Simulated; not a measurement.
Reactions of `C=C[SiH2][SiH2]F`.

Gas-phase electronic energies from the program, PBE0-D4/def2-TZVP geometries. CBS: MP2 limit from def2 TZ/QZ plus the TZ coupled-cluster correction, frozen cores. This one scheme is used for every species, atoms too. DFT in def2-TZVPP. B3LYP here is the variant with VWN-RPA as its local correlation; programs differ in this. Open shells (•) are unrestricted, without spin–orbit coupling. Spin–orbit coupling would lower the free atoms: a little for C, F, Si. Bonds to Br are less sure, by a few kJ/mol each and by 10 to 20 or more in all where they break to atoms, as the def2 sets lack core-valence functions. Scalar relativity is left out up to krypton. One conformer a species, not always the lowest.

```csv
reaction,r2SCAN-D4 (eV),B3LYP-D4 (eV),ωB97X-V (eV),CCSD(T)/CBS(def2) (eV)
`C=C[SiH2][SiH2]F` → `C=C[SiH3]` + `F[SiH]`,2.24,1.96,2.11,2.02
`C=C[SiH2][SiH2]F` + `O=C[SiH2]Br` → `O=C[SiH2][SiH2]F` + `C=C[SiH2]Br`,-0.06,-0.07,-0.09,-0.08
`C=C[SiH2][SiH2]F` + `O[SiH2]F` → `C=C[SiH2]O[SiH2]F` + `F[SiH3]`,-1.15,-1.22,-1.20,-1.23
`C=C[SiH2][SiH2]F` + H₂ → `C=C[SiH2][SiH3]` + H–F,1.07,1.06,1.03,1.01
`C=C[SiH2][SiH2]F` + `O[SiH2]O` → `O[SiH2]O[SiH2]F` + `C=C[SiH3]`,-1.36,-1.40,-1.38,-1.43
`C=C[SiH2][SiH2]F` → 2 C• + F• + 7 H• + 2 Si•,45.09,45.03,45.23,45.11
`C=C[SiH2][SiH2]F` + `O[Si]1(Cl)C=N1` → `C=C[SiH2][SiH2]Cl` + `O[Si]1(F)C=N1`,-0.14,-0.13,-0.14,-0.15
`C=C[SiH2][SiH2]F` + `F[C@H]1C[Si@@H]1Cl` → `C=C[SiH](F)[SiH2]F` + `Cl[SiH]1CC1`,-2.32,-2.30,-2.30,-2.41
`C=C[SiH2][SiH2]F` + `[SiH3]N[SiH2]Cl` → `C=CN([SiH3])[SiH2]Cl` + `F[SiH2][SiH3]`,0.52,0.52,0.52,0.57
`C=C[SiH2][SiH2]F` + `[OH][Al]([F])[SH]` → `C=C[SiH2][SiH2]S` + `[OH][Al]([F])[F]`,-0.07,-0.06,-0.03,-0.09
```

Largest T1 diagnostic: 0.015, for `F[SiH]`.

Wall-clock times of runs on species here (2 to 14 atoms): PBE0-D4/def2-TZVPP single point (26 runs), 0.05 to 5.5 s each on 2 to 4 threads, plus one NVIDIA H100 GPU for 3 of the runs; PBE0-D4/def2-TZVP vibrational analysis (21 runs), 0.15 s to 3.5 min each on 2 to 4 threads, plus one NVIDIA H100 GPU for one of the runs. They ran on various AMD EPYC, Arm Neoverse and Intel Xeon processors (where recorded). Some hosts and some GPUs were shared, so the times are rough. The program was a development build.
